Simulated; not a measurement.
Born–Oppenheimer molecular dynamics of FGeH$_{7}$Si (10 atoms, charge 0, multiplicity 1). It starts at the highest image of a converged band. Of that band: Neighbouring images differ by up to 1.6 eV, so the band resolves the path poorly. A vibrational analysis at the climbing image gives one clearly imaginary mode, 876i cm⁻¹: a first-order saddle point.

All numbers below come from RKS PBE-D4/def2-SVP.

```yaml
ensemble: NVE (velocity Verlet)
time_step: 0.5 fs
steps_asked: 200
starting_velocities_drawn_for: 100 K
seed: 7602
```

Frames 5 fs apart, positions in Å.

Velocities at 5 fs (Å/ps):

```
Ge 0.78 -0.04 -0.29
F -1.47 -0.01 0.87
H 1.94 1.94 -13.40
H 0.89 -1.21 -1.02
H 4.78 0.91 -6.13
Si -1.35 0.02 -0.47
H -4.77 -4.58 8.24
H 4.98 4.74 14.54
H 4.30 -0.54 16.79
H -2.67 1.20 -1.63
```

```xyz
10
Properties=species:S:1:pos:R:3 time_fs=5 energy_less_start_eV=0.046 T=55
Ge -0.102 -0.050 -0.137
F 0.284 -0.202 1.913
H 1.350 0.436 -0.298
H -0.953 0.953 -1.017
H -0.247 -1.510 -0.626
Si -2.599 0.091 1.136
H -3.179 -0.696 -0.023
H -3.194 -0.413 2.394
H -2.950 1.570 1.115
H -0.870 -0.113 1.737
10
Properties=species:S:1:pos:R:3 time_fs=10 energy_less_start_eV=0.078 T=25
Ge -0.098 -0.051 -0.139
F 0.277 -0.202 1.916
H 1.372 0.449 -0.340
H -0.943 0.932 -1.008
H -0.231 -1.505 -0.646
Si -2.605 0.092 1.135
H -3.206 -0.698 0.020
H -3.180 -0.416 2.480
H -2.930 1.551 1.163
H -0.882 -0.116 1.722
10
Properties=species:S:1:pos:R:3 time_fs=15 energy_less_start_eV=0.043 T=58
Ge -0.094 -0.051 -0.141
F 0.271 -0.201 1.916
H 1.368 0.453 -0.316
H -0.953 0.921 -1.000
H -0.231 -1.504 -0.641
Si -2.610 0.092 1.141
H -3.260 -0.682 0.029
H -3.141 -0.426 2.472
H -2.931 1.557 1.132
H -0.900 -0.137 1.694
10
Properties=species:S:1:pos:R:3 time_fs=20 energy_less_start_eV=0.030 T=71
Ge -0.090 -0.051 -0.143
F 0.267 -0.200 1.911
H 1.357 0.455 -0.243
H -0.981 0.928 -1.000
H -0.243 -1.513 -0.615
Si -2.613 0.091 1.152
H -3.312 -0.646 0.024
H -3.113 -0.448 2.429
H -2.947 1.572 1.049
H -0.939 -0.168 1.654
10
Properties=species:S:1:pos:R:3 time_fs=25 energy_less_start_eV=-0.006 T=106
Ge -0.086 -0.051 -0.144
F 0.265 -0.198 1.899
H 1.382 0.472 -0.168
H -0.984 0.920 -0.969
H -0.259 -1.522 -0.580
Si -2.616 0.092 1.160
H -3.325 -0.597 0.036
H -3.159 -0.496 2.474
H -2.950 1.540 0.972
H -1.027 -0.187 1.593
10
Properties=species:S:1:pos:R:3 time_fs=30 energy_less_start_eV=-0.124 T=220
Ge -0.079 -0.052 -0.142
F 0.265 -0.195 1.875
H 1.384 0.480 -0.147
H -0.991 0.922 -0.911
H -0.274 -1.523 -0.550
Si -2.625 0.092 1.172
H -3.305 -0.596 0.021
H -3.225 -0.478 2.459
H -2.941 1.535 0.942
H -1.191 -0.192 1.498
10
Properties=species:S:1:pos:R:3 time_fs=35 energy_less_start_eV=-0.355 T=443
Ge -0.068 -0.053 -0.133
F 0.268 -0.189 1.830
H 1.372 0.473 -0.228
H -1.040 0.960 -0.821
H -0.294 -1.522 -0.543
Si -2.652 0.090 1.185
H -3.244 -0.638 -0.007
H -3.321 -0.398 2.399
H -2.910 1.567 0.968
H -1.265 -0.231 1.405
10
Properties=species:S:1:pos:R:3 time_fs=40 energy_less_start_eV=-0.693 T=771
Ge -0.052 -0.056 -0.119
F 0.278 -0.180 1.764
H 1.396 0.466 -0.410
H -1.082 0.981 -0.675
H -0.320 -1.511 -0.566
Si -2.698 0.092 1.194
H -3.165 -0.670 -0.014
H -3.493 -0.332 2.429
H -2.850 1.571 1.024
H -1.240 -0.331 1.397
10
Properties=species:S:1:pos:R:3 time_fs=45 energy_less_start_eV=-1.132 T=1195
Ge -0.030 -0.058 -0.102
F 0.297 -0.168 1.680
H 1.378 0.431 -0.631
H -1.095 0.981 -0.495
H -0.349 -1.483 -0.610
Si -2.754 0.091 1.205
H -3.144 -0.671 -0.032
H -3.645 -0.259 2.405
H -2.780 1.583 1.066
H -1.445 -0.433 1.512
10
Properties=species:S:1:pos:R:3 time_fs=50 energy_less_start_eV=-1.346 T=1401
Ge -0.005 -0.061 -0.085
F 0.327 -0.154 1.589
H 1.285 0.369 -0.827
H -1.111 1.002 -0.305
H -0.392 -1.452 -0.646
Si -2.825 0.089 1.220
H -3.202 -0.618 -0.063
H -3.797 -0.182 2.294
H -2.707 1.590 1.079
H -1.620 -0.589 1.754
10
Properties=species:S:1:pos:R:3 time_fs=55 energy_less_start_eV=-1.140 T=1203
Ge 0.022 -0.063 -0.076
F 0.369 -0.140 1.519
H 1.220 0.333 -0.980
H -1.096 1.017 -0.134
H -0.458 -1.430 -0.639
Si -2.902 0.086 1.238
H -3.287 -0.512 -0.081
H -4.075 -0.114 2.206
H -2.635 1.551 1.089
H -1.771 -0.725 1.994
10
Properties=species:S:1:pos:R:3 time_fs=60 energy_less_start_eV=-1.191 T=1252
Ge 0.045 -0.065 -0.083
F 0.432 -0.130 1.502
H 1.206 0.327 -1.062
H -1.035 1.020 -0.032
H -0.537 -1.419 -0.575
Si -2.983 0.077 1.266
H -3.347 -0.412 -0.109
H -4.331 -0.015 2.048
H -2.574 1.511 1.134
H -2.057 -0.723 2.069
```

Of the whole run (100 fs, mean temperature of the second half 1471 K): The conserved energy stayed within 0.052 meV per atom of its start (net change -0.015 meV per atom), so the integration is sound. The kinetic energy rose, since the run started high on the potential surface and went downhill. It ends in pieces (FGeH3 + H4Si), so much of that is their flight and rotation, not heat. A run of 0.1 ps of so small a system gives no equilibrium averages. The orbitals stay closed-shell, which can raise the energy where a bond breaks towards radicals; this wasn't checked here.

Time of the run: 5.1 min on 2 threads of Arm Neoverse V2, on a shared host, peak memory 0.14 GiB.
